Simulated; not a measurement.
Be II, configuration [He] 2s1.

Calculated with a radial shooting solver on a logarithmic mesh with Libxc functionals: scalar-relativistic Kohn-Sham, PBEsol, spin-polarised, spherical densities, finite nucleus; open shells are filled with parallel spins first; Fermi nuclear charge, rms radius 2.519 fm.

Energy parts (eV):
total: -386.628
kinetic: 385.072
electron-nucleus: -863.971
Hartree: 158.082
exchange-correlation: -65.812

Orbitals (lengths in bohr, moments of r in powers of bohr):
orbital  occ.  eigenvalue (eV)   <1/r>   <r^4>
1s up       1        -116.9735   3.657  0.1580
1s down     1        -116.5038   3.655  0.1565
2s up       1         -14.3428  0.6256   62.31

The highest occupied level is 2s up at -14.343 eV. For comparison, the ionisation energy in NIST's Atomic Spectra Database is 18.211 eV (measured). In exact Kohn-Sham theory the highest level is minus the ionisation energy, but local and semilocal functionals leave it too shallow, through self-interaction and a potential that decays too fast; potentials with the right tail come closer. Spin moment in Bohr magnetons: 1.

The run behind this took 0.04 s of wall time on one thread (processor not recorded).
